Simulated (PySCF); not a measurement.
PySCF input file for CH4F2Si, SMILES C[SiH](F)F, PBE/def2-TZVPD. Coordinates come from a PBE-D3(BJ)/def2-SVP optimisation.

```python
import numpy as np
from pyscf import gto, scf, dft, lo
from pyscf.data import radii
from pyscf.prop.polarizability import rks as pol

mol = gto.M(
    atom='''
    Si    0.08085091    0.35025138    0.00000000
    C    -1.70149117   -0.17250574    0.00000002
    F     0.83346714   -0.26930895   -1.30930744
    F     0.83346718   -0.26930895    1.30930742
    H     0.30554495    1.82764400   -0.00000001
    H    -2.22372192    0.21476704   -0.89820305
    H    -2.22372189    0.21476704    0.89820311
    H    -1.78347575   -1.27810197    0.00000002
    ''',
    basis='def2-TZVPD',
    charge=0,
    spin=0,
    symmetry=True,
    max_memory=1600,
    verbose=4,
)
mf = dft.RKS(mol, xc='pbe').density_fit(auxbasis='def2-universal-jkfit')
mf.grids.level = 3
mf.conv_tol = 1e-10
mf.max_cycle = 100
mf.kernel()
mf.analyze()

# [left out here: the lines that compute and print the populations, bond orders and multipoles]
```

Log of the run:

```
PySCF version 2.14.0

[INPUT] verbose = 4
[INPUT] num. atoms = 8
[INPUT] num. electrons = 42
[INPUT] charge = 0
[INPUT] spin (= nelec alpha-beta = 2S) = 0
[INPUT] symmetry True subgroup None
[INPUT] Mole.unit = angstrom
[INPUT] Symbol           X                Y                Z      unit          X                Y                Z       unit  Magmom
[INPUT]  1 Si     0.080850910000   0.350251380000   0.000000000000 AA    0.152786076822   0.661879182951   0.000000000000 Bohr   0.0
[INPUT]  2 C     -1.701491170000  -0.172505740000   0.000000020000 AA   -3.215352314666  -0.325988603515   0.000000037795 Bohr   0.0
[INPUT]  3 F      0.833467140000  -0.269308950000  -1.309307440000 AA    1.575024628425  -0.508920158394  -2.474232474455 Bohr   0.0
[INPUT]  4 F      0.833467180000  -0.269308950000   1.309307420000 AA    1.575024704014  -0.508920158394   2.474232436661 Bohr   0.0
[INPUT]  5 H      0.305544950000   1.827644000000  -0.000000010000 AA    0.577396274244   3.453746613205  -0.000000018897 Bohr   0.0
[INPUT]  6 H     -2.223721920000   0.214767040000  -0.898203050000 AA   -4.202225405992   0.405850886184  -1.697357768749 Bohr   0.0
[INPUT]  7 H     -2.223721890000   0.214767040000   0.898203110000 AA   -4.202225349300   0.405850886184   1.697357882133 Bohr   0.0
[INPUT]  8 H     -1.783475750000  -1.278101970000   0.000000020000 AA   -3.370280717303  -2.415262682567   0.000000037795 Bohr   0.0

nuclear repulsion = 179.42108018495
point group symmetry = Cs
symmetry origin: [-4.49934894e-10 -4.94928272e-09  4.49934875e-10]
symmetry axis x: [ 1.00000000e+00 -2.92386592e-09 -2.63193020e-09]
symmetry axis y: [-2.92386592e-09 -1.00000000e+00 -1.31286007e-10]
symmetry axis z: [ 2.63193020e-09 -1.31286073e-10  1.00000000e+00]
num. orbitals of irrep A' = 117
num. orbitals of irrep A" = 79
number of shells = 76
number of NR pGTOs = 275
number of NR cGTOs = 196
basis = def2-TZVPD
ecp = {}


[settings echo left out]
init E= -529.577072240297
[...]
MO #156 (A' #95), energy= 3.53074587934228 occ= 0
MO #157 (A" #62), energy= 3.5368927634964 occ= 0
MO #158 (A' #96), energy= 3.56635158220343 occ= 0
MO #159 (A' #97), energy= 3.7195812189945 occ= 0
MO #160 (A" #63), energy= 3.79514574395227 occ= 0
MO #161 (A' #98), energy= 4.09954865909003 occ= 0
MO #162 (A" #64), energy= 4.1974082203519 occ= 0
MO #163 (A' #99), energy= 4.21786746201912 occ= 0
MO #164 (A" #65), energy= 4.30939269346258 occ= 0
MO #165 (A' #100), energy= 4.38861294938998 occ= 0
MO #166 (A' #101), energy= 6.1814618814219 occ= 0
MO #167 (A" #66), energy= 6.24970421160443 occ= 0
MO #168 (A' #102), energy= 6.37672786179279 occ= 0
MO #169 (A" #67), energy= 6.7208730415626 occ= 0
MO #170 (A" #68), energy= 6.72602786664351 occ= 0
MO #171 (A" #69), energy= 6.7291471064741 occ= 0
MO #172 (A' #103), energy= 6.72916869550349 occ= 0
MO #173 (A' #104), energy= 6.73360779457503 occ= 0
MO #174 (A' #105), energy= 6.74754119589462 occ= 0
MO #175 (A" #70), energy= 6.75393932098633 occ= 0
MO #176 (A' #106), energy= 6.79390279412064 occ= 0
MO #177 (A' #107), energy= 6.84171664494196 occ= 0
MO #178 (A" #71), energy= 6.84437919055566 occ= 0
MO #179 (A' #108), energy= 6.86169303375514 occ= 0
MO #180 (A" #72), energy= 6.8707932783524 occ= 0
MO #181 (A' #109), energy= 7.03873942122726 occ= 0
MO #182 (A" #73), energy= 7.1792828435306 occ= 0
MO #183 (A" #74), energy= 8.31007634181088 occ= 0
MO #184 (A" #75), energy= 8.31911780648383 occ= 0
MO #185 (A' #110), energy= 8.32722594819916 occ= 0
MO #186 (A' #111), energy= 8.33656704872452 occ= 0
MO #187 (A" #76), energy= 8.43899708813099 occ= 0
MO #188 (A' #112), energy= 8.45342340415694 occ= 0
MO #189 (A" #77), energy= 8.46725551261688 occ= 0
MO #190 (A' #113), energy= 8.49305523685509 occ= 0
MO #191 (A' #114), energy= 8.57885087904597 occ= 0
MO #192 (A" #78), energy= 8.75938091509349 occ= 0
MO #193 (A' #115), energy= 11.8328153387063 occ= 0
MO #194 (A' #116), energy= 22.0538882085719 occ= 0
MO #195 (A' #117), energy= 56.650657255515 occ= 0
MO #196 (A" #79), energy= 56.8428815119018 occ= 0
 ** Mulliken pop on meta-lowdin orthogonal AOs  **
 ** Mulliken pop  **
pop of  0 Si 1s           1.99998
pop of  0 Si 2s           1.99957
pop of  0 Si 3s           0.93040
pop of  0 Si 4s           0.00623
pop of  0 Si 5s           0.00101
pop of  0 Si 6s           0.00042
pop of  0 Si 2px          1.99981
pop of  0 Si 2py          1.99980
pop of  0 Si 2pz          1.99979
pop of  0 Si 3px          0.57644
pop of  0 Si 3py          0.70451
pop of  0 Si 3pz          0.38119
pop of  0 Si 4px          0.00840
pop of  0 Si 4py          0.00985
pop of  0 Si 4pz          0.00845
pop of  0 Si 5px          0.00217
pop of  0 Si 5py          0.00123
pop of  0 Si 5pz          0.00296
pop of  0 Si 6px          0.00018
pop of  0 Si 6py          0.00011
pop of  0 Si 6pz          0.00019
pop of  0 Si 3dxy         0.00518
pop of  0 Si 3dyz         0.01004
pop of  0 Si 3dz^2        0.01433
pop of  0 Si 3dxz         0.00833
pop of  0 Si 3dx2-y2      0.01263
pop of  0 Si 4dxy         0.00214
pop of  0 Si 4dyz         0.00192
pop of  0 Si 4dz^2        0.00345
pop of  0 Si 4dxz         0.00362
pop of  0 Si 4dx2-y2      0.00350
pop of  0 Si 5dxy         0.00039
pop of  0 Si 5dyz         0.00076
pop of  0 Si 5dz^2        0.00123
pop of  0 Si 5dxz         0.00115
pop of  0 Si 5dx2-y2      0.00120
pop of  0 Si 4f-3         0.00055
pop of  0 Si 4f-2         0.00031
pop of  0 Si 4f-1         0.00045
pop of  0 Si 4f+0         0.00164
pop of  0 Si 4f+1         0.00059
pop of  0 Si 4f+2         0.00108
pop of  0 Si 4f+3         0.00045
pop of  1 C 1s            1.99985
pop of  1 C 2s            1.09408
pop of  1 C 3s            0.00178
pop of  1 C 4s            0.00289
pop of  1 C 5s            0.00022
pop of  1 C 6s            0.00043
pop of  1 C 2px           1.22645
pop of  1 C 2py           1.15406
pop of  1 C 2pz           1.13873
pop of  1 C 3px           0.00112
pop of  1 C 3py           0.00143
pop of  1 C 3pz           0.00138
pop of  1 C 4px           0.00085
pop of  1 C 4py           0.00030
pop of  1 C 4pz           0.00024
pop of  1 C 3dxy          0.00074
pop of  1 C 3dyz          0.00086
pop of  1 C 3dz^2         0.00115
pop of  1 C 3dxz          0.00068
pop of  1 C 3dx2-y2       0.00101
pop of  1 C 4dxy          0.00050
pop of  1 C 4dyz          0.00010
pop of  1 C 4dz^2         0.00029
pop of  1 C 4dxz          0.00086
pop of  1 C 4dx2-y2       0.00053
pop of  1 C 5dxy          0.00033
pop of  1 C 5dyz          0.00015
pop of  1 C 5dz^2         0.00025
pop of  1 C 5dxz          0.00031
pop of  1 C 5dx2-y2       0.00023
pop of  1 C 4f-3          0.00070
pop of  1 C 4f-2          0.00001
pop of  1 C 4f-1          0.00054
pop of  1 C 4f+0          0.00002
pop of  1 C 4f+1          0.00084
pop of  1 C 4f+2          0.00006
pop of  1 C 4f+3          0.00018
pop of  2 F 1s            1.99995
pop of  2 F 2s            1.85174
pop of  2 F 3s            0.00245
pop of  2 F 4s            0.00097
pop of  2 F 5s            0.00064
pop of  2 F 6s            0.00028
pop of  2 F 2px           1.88803
pop of  2 F 2py           1.89793
pop of  2 F 2pz           1.81975
pop of  2 F 3px           0.00276
pop of  2 F 3py           0.00337
pop of  2 F 3pz           0.00118
pop of  2 F 4px           0.00061
pop of  2 F 4py           0.00066
pop of  2 F 4pz           0.00091
pop of  2 F 5px           0.00063
pop of  2 F 5py           0.00074
pop of  2 F 5pz           0.00062
pop of  2 F 3dxy          0.00100
pop of  2 F 3dyz          0.00214
pop of  2 F 3dz^2         0.00245
pop of  2 F 3dxz          0.00254
pop of  2 F 3dx2-y2       0.00079
pop of  2 F 4dxy          0.00039
pop of  2 F 4dyz          0.00071
pop of  2 F 4dz^2         0.00085
pop of  2 F 4dxz          0.00083
pop of  2 F 4dx2-y2       0.00035
pop of  2 F 5dxy          0.00012
pop of  2 F 5dyz          0.00015
pop of  2 F 5dz^2         0.00032
pop of  2 F 5dxz          0.00022
pop of  2 F 5dx2-y2       0.00022
pop of  2 F 4f-3          0.00001
pop of  2 F 4f-2          0.00006
pop of  2 F 4f-1          0.00006
pop of  2 F 4f+0          0.00004
pop of  2 F 4f+1          0.00007
pop of  2 F 4f+2          0.00003
pop of  2 F 4f+3          0.00001
pop of  3 F 1s            1.99995
pop of  3 F 2s            1.85174
pop of  3 F 3s            0.00245
pop of  3 F 4s            0.00097
pop of  3 F 5s            0.00064
pop of  3 F 6s            0.00028
pop of  3 F 2px           1.88803
pop of  3 F 2py           1.89793
pop of  3 F 2pz           1.81975
pop of  3 F 3px           0.00276
pop of  3 F 3py           0.00337
pop of  3 F 3pz           0.00118
pop of  3 F 4px           0.00061
pop of  3 F 4py           0.00066
pop of  3 F 4pz           0.00091
pop of  3 F 5px           0.00063
pop of  3 F 5py           0.00074
pop of  3 F 5pz           0.00062
pop of  3 F 3dxy          0.00100
pop of  3 F 3dyz          0.00214
pop of  3 F 3dz^2         0.00245
pop of  3 F 3dxz          0.00254
pop of  3 F 3dx2-y2       0.00079
pop of  3 F 4dxy          0.00039
pop of  3 F 4dyz          0.00071
pop of  3 F 4dz^2         0.00085
pop of  3 F 4dxz          0.00083
pop of  3 F 4dx2-y2       0.00035
pop of  3 F 5dxy          0.00012
pop of  3 F 5dyz          0.00015
pop of  3 F 5dz^2         0.00032
pop of  3 F 5dxz          0.00022
pop of  3 F 5dx2-y2       0.00022
pop of  3 F 4f-3          0.00001
pop of  3 F 4f-2          0.00006
pop of  3 F 4f-1          0.00006
pop of  3 F 4f+0          0.00004
pop of  3 F 4f+1          0.00007
pop of  3 F 4f+2          0.00003
pop of  3 F 4f+3          0.00001
pop of  4 H 1s            1.10993
pop of  4 H 2s            0.00394
pop of  4 H 3s            0.00110
pop of  4 H 2px           0.00079
pop of  4 H 2py           0.00342
pop of  4 H 2pz           0.00081
pop of  4 H 3px           0.00084
pop of  4 H 3py           0.00124
pop of  4 H 3pz           0.00073
pop of  5 H 1s            0.84668
pop of  5 H 2s            0.00306
pop of  5 H 3s            0.00225
pop of  5 H 2px           0.00044
pop of  5 H 2py           0.00011
pop of  5 H 2pz           0.00040
pop of  5 H 3px           0.00039
pop of  5 H 3py           0.00048
pop of  5 H 3pz           0.00026
pop of  6 H 1s            0.84668
pop of  6 H 2s            0.00306
pop of  6 H 3s            0.00225
pop of  6 H 2px           0.00044
pop of  6 H 2py           0.00011
pop of  6 H 2pz           0.00040
pop of  6 H 3px           0.00039
pop of  6 H 3py           0.00048
pop of  6 H 3pz           0.00026
pop of  7 H 1s            0.84615
pop of  7 H 2s            0.00345
pop of  7 H 3s            0.00231
pop of  7 H 2px           0.00017
pop of  7 H 2py           0.00065
pop of  7 H 2pz           0.00007
pop of  7 H 3px           0.00057
pop of  7 H 3py           0.00013
pop of  7 H 3pz           0.00049
 [note: PySCF takes these on meta-Lowdin orbitals]
 ** Mulliken atomic charges  **
charge of    0Si =      1.29236
charge of    1C =     -0.63419
charge of    2F =     -0.48662
charge of    3F =     -0.48662
charge of    4H =     -0.12280
charge of    5H =      0.14593
charge of    6H =      0.14593
charge of    7H =      0.14600
Dipole moment(X, Y, Z, Debye): -2.18079,  0.73570,  0.00000
Mulliken charges [ 0.5261 -0.5807 -0.2652 -0.2652 -0.0151  0.2075  0.2075  0.1852] spin [0. 0. 0. 0. 0. 0. 0. 0.]
lowdin charges [ 0.3965 -0.1975 -0.159  -0.159   0.      0.0379  0.0379  0.0431] spin [0. 0. 0. 0. 0. 0. 0. 0.]
meta_lowdin charges [ 1.2924 -0.6342 -0.4866 -0.4866 -0.1228  0.1459  0.1459  0.146 ] spin [0. 0. 0. 0. 0. 0. 0. 0.]
IAO charges [ 1.4392 -0.7763 -0.5162 -0.5162 -0.1553  0.1747  0.1747  0.1754] spin [0. 0. 0. 0. 0. 0. 0. 0.]
bond order Si1-C2: Mayer 0.992, Wiberg (Lowdin) 1.072
bond order Si1-F3: Mayer 1.041, Wiberg (Lowdin) 1.774
bond order C2-F3: Mayer -0.004, Wiberg (Lowdin) 0.189
bond order Si1-F4: Mayer 1.041, Wiberg (Lowdin) 1.774
bond order C2-F4: Mayer -0.004, Wiberg (Lowdin) 0.189
bond order F3-F4: Mayer 0.019, Wiberg (Lowdin) 0.201
bond order Si1-H5: Mayer 0.969, Wiberg (Lowdin) 0.774
bond order C2-H5: Mayer 0.032, Wiberg (Lowdin) 0.131
bond order F3-H5: Mayer 0.015, Wiberg (Lowdin) 0.138
bond order F4-H5: Mayer 0.015, Wiberg (Lowdin) 0.138
bond order Si1-H6: Mayer 0.068, Wiberg (Lowdin) 0.157
bond order C2-H6: Mayer 0.948, Wiberg (Lowdin) 0.935
bond order Si1-H7: Mayer 0.068, Wiberg (Lowdin) 0.157
bond order C2-H7: Mayer 0.948, Wiberg (Lowdin) 0.935
bond order H6-H7: Mayer 0.036, Wiberg (Lowdin) 0.126
bond order Si1-H8: Mayer 0.086, Wiberg (Lowdin) 0.159
bond order C2-H8: Mayer 0.944, Wiberg (Lowdin) 0.931
bond order H6-H8: Mayer 0.037, Wiberg (Lowdin) 0.124
bond order H7-H8: Mayer 0.037, Wiberg (Lowdin) 0.124
dipole / D [-2.1808  0.7357  0.    ] traceless quadrupole (Buckingham) / D A [[ 1.6986  1.0095 -0.    ]
 [ 1.0095  1.7827 -0.    ]
 [-0.     -0.     -3.4813]]
ESP charges [ 0.8752 -0.7767 -0.3019 -0.3019 -0.1293  0.204   0.204   0.2266]
Isotropic polarizability 40.9113260656
Polarizability anisotropy 5.49734311997
 [note: this anisotropy uses only the diagonal elements (44.46, 39.92, 38.35 bohr^3) and depends on the axes; the tensor also has xy = 2.29 bohr^3, so the rotation-invariant anisotropy is larger]
```

Self-consistency was reached.

Cost: very roughly 60 core-seconds.
